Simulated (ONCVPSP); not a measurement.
**Potentials for U (Z = 92) compared**

Generated with ld1.x 7.5 (TM, RRKJ, ultrasoft, PAW), atompaw 4.2 or ONCVPSP 4.0.1. The cutoff is in Ry: for ld1.x and atompaw files where the sum of valence levels is converged to 10 mRy in a Bessel basis, for ONCV files where the hardest occupied wave has 1 mHa per electron of residual kinetic energy. The error is the largest all-electron minus pseudo excitation energy over each file’s own test configurations (ionisations up to +4, promotions, holes and added fractions of an electron), all of which were solved. The labels leave out finer settings (local radius, basis sizes, second energies), which also bear on the numbers. Spin-polarised tests are not counted. The rows are a selection from randomly drawn settings: files with unsolved tests, undetermined cutoffs or missed reference levels are left out.

A true bound ghost makes a file unfit for plane-wave use even where its test errors are small: the radial tests pick states by their node count and pass the ghost by.

| potential | cutoff (Ry) | largest error (meV) | bound ghosts |
| --- | --- | --- | --- |
| ONCV, PBEsol, scalar-relativistic, rc 2.30/2.45/4.00/1.50 (spdf), local smoothed, core correction yes, reference 5f3 6s2 6p6 6d1 7s1, qcut 4.8/4.5/3.8/12.7, projectors 2/3/1/2 | 105 | -39 | none |
| ONCV, PBE, scalar-relativistic, rc 2.35/2.35/3.35/1.10 (spdf), local smoothed, core correction yes, reference 5f3 6s2 6p6 6d1 7s1.5 7p0.5, qcut 4.7/4.6/4.5/11.7, projectors 2/2/2/2 | 133 | -13 | s, p |
| ONCV, PBE, scalar-relativistic, rc 1.95/1.95/3.90/1.70 (spdf), local smoothed, core correction no, reference 5f3 6s2 6p6 6d2 7s1, qcut 4.7/4.4/3.6/9.4, projectors 3/2/1/3 | 72 | -4.3 | none |
| ONCV, PBE, scalar-relativistic, rc 2.00/2.60/2.60/1.65 (spdf), local smoothed, core correction yes, reference 5f2.5 6s2 6p6 6d1.5 7s2, qcut 4.5/5.5/3.5/12.5, projectors 2/2/3/2 | 93 | -156 | none |
| ONCV, PBE, scalar-relativistic, rc 2.50/2.40/3.85/1.80 (spdf), local smoothed, core correction yes, reference 5f3 6s2 6p6 6d1 7s1.5, qcut 5/5.8/4.4/9.8, projectors 3/2/2/2 | 73 | -12 | none |

(1) Fill in the row for U: ONCV, PBE, scalar-relativistic, rc 2.50/3.50/3.45/1.30 (spdf), local smoothed, core correction yes, reference 5f3 6s2 6p6 6d1 7s1.75 7p0.25, qcut 5.6/4.8/3.9/9.8, projectors 2/2/2/3.

(2) Fill in the row for U: ONCV, PBE, scalar-relativistic, rc 3.10/3.10/4.00/1.65 (spdf), local smoothed, core correction yes, reference 5f3 6p6 6d1 7s1.5 7p0.5, qcut 1.7/5/3.5/10.5, projectors 2/2/2/2.

Results:

(1) cutoff 88 Ry, largest error -184 meV, bound ghosts: s, p.

(2) cutoff 83 Ry, largest error -13 meV, bound ghosts: s, p.

Run times: 7 timed runs behind this took 5.9 to 10 s of wall time each (median 8.3 s), on one thread (processor not recorded).
